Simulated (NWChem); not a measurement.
|  | SMILES | formula | geometry optimised at |
|---|---|---|---|
| A | [SiH2](O[SiH2]O)F | Si2H5O2F | PBE0/def2-SVP |
| B | [I][HfH2][I] | HfH2I2 | PBE0/def2-SVP |
| C | F[SiH]1CCC1 | C3H7FSi | B3LYP/6-31G* (spherical d) |
| D | [NH2][ZrH3] | ZrNH5 | PBE0/def2-SVP |

Task: Rank by dipole moment, lowest first, as NWChem gives it at PBE/def2-SVP; def2 core potentials past Kr. Flexible species stand in one conformer each, which need not be the lowest.

Result: B (0.39 D), A (0.93 D), C (1.56 D), D (2.54 D)
